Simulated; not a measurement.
## Worked example: Si(CH3)F3 + C3H4Al → Si(CH3)F2 + C3H4AlF

Species: Si(CH3)F3 (methyltrifluorosilane), singlet; C3H4Al `C#[C][Al][CH3]`, doublet; Si(CH3)F2, doublet; C3H4AlF `C#[C][Al]([CH3])[F]`, singlet. A radical takes F: the energy is the difference in strength between the Si–F bond broken and the Al–F bond made.

Shapes, held fixed at every level: PBE0-D4/def2-TZVP. Programs: an electronic-structure code. Electronic energies: no zero-point or thermal term.

At CCSD(T)/CBS estimate; 1 Eh = 2625.50 kJ/mol:

| species | energy (Eh) |
| --- | --- |
| Si(CH3)F3 | -628.550412 |
| C3H4Al | -358.485985 |
| Si(CH3)F2 | -528.612492 |
| C3H4AlF | -458.415729 |

Question: Work out ΔE of the reaction at this level.

Answer: 
1. Products less reactants: (-528.612492) + (-458.415729) − [(-628.550412) + (-358.485985)] = 0.008176 Eh = +21.5 kJ/mol.

Other levels give +17.4 (B2PLYP/def2-TZVPP) to +25.8 kJ/mol (r2SCAN0-D4/def2-TZVPP). No measured value is set beside it here. Open shells run unrestricted. The CBS estimate extrapolates MP2 from def2-TZVPP and def2-QZVPP and adds CCSD(T) − MP2 in the triple-zeta set, cores frozen.

Run times: 27 of the runs behind this (inputs of 7 to 9 atoms) needed 2.7 s to 3.5 min of wall time each (median 7 s), on 2 threads (processor not recorded), plus one NVIDIA H100 GPU for one of the runs. Some GPUs were shared, so the times are rough. The program was a development build.
